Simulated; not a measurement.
The same path of ClF$_{3}$H$_{3}$O$_{2}$Ta (10 atoms, charge 0, multiplicity 1) was run twice with different band settings. Lost on the way: O8–H10. Made: F2–H10.

All numbers below come from an electronic-structure code, RKS BHLYP-D4/def2-SVP.

Relaxed end points:

```xyz
10
Properties=species:S:1:pos:R:3
Ta -0.042 -0.028 -0.079
F 1.746 0.555 -0.257
F 0.451 -0.687 1.628
F -0.247 0.236 -1.932
O -0.908 1.487 0.489
H -1.368 2.246 0.824
Cl -1.798 -1.613 -0.125
O 1.094 -1.873 -0.738
H 0.729 -2.745 -0.578
H 2.043 -1.879 -0.599
```

```xyz
10
Properties=species:S:1:pos:R:3
Ta -0.411 -0.506 -0.171
F 1.797 0.377 -0.312
F 0.077 -1.075 1.572
F -0.359 0.008 -1.979
O -0.722 1.229 0.430
H -0.356 2.047 0.753
Cl -2.457 -1.530 -0.212
O 0.939 -1.833 -0.710
H 1.179 -2.534 -0.103
H 2.014 -0.486 -0.636
```

Common settings: movable images 7; climbing image yes; optimiser quadratic models (default); start path through a guess of the saddle point; force threshold 0.05 eV/Å; iteration limit 60; end points relaxed.

| run | spring |
| --- | --- |
| 1 | 5.0 eV/Å² |
| 2 | 50.0 eV/Å² |

(1) What does each run give, and how far can it be trusted?

## Answers

(1) Run 1: converged after 23 iterations, highest image 1.100 eV above the first end. A vibrational analysis at the climbing image gives one clearly imaginary mode, 531i cm⁻¹: a first-order saddle point.
Run 2: converged after 40 iterations, highest image 1.100 eV above the first end. Beside the main top the profile has a ripple of under 15 meV (maxima at images 2, 6), which may be a very shallow well or noise. Another band between the same ends (7 images) ends at a top of the same energy, where a vibrational analysis finds 1 clearly imaginary mode.
The orbitals stay closed-shell, which can raise the energy where a bond breaks towards radicals; this wasn't checked here.

Wall-clock times: BHLYP-D4/def2-SVP relaxation (2 runs, 10 atoms), 47 to 77 s each; BHLYP-D4/def2-SVP vibrational analysis, 2.2 min; BHLYP-D4/def2-SVP path search (2 runs, 10 atoms), 8.7 to 14 min each. They ran on 4 threads of Arm Neoverse V1. Launch command: `dft run input.yaml --threads 4 --pin off --max-ram 5120MiB --backend cpu --events-out ev --progress --plain --runs-dir out`. The times give a sense of scale, and aren't a controlled comparison. The hosts were shared, so the times are rough. The program was a development build.
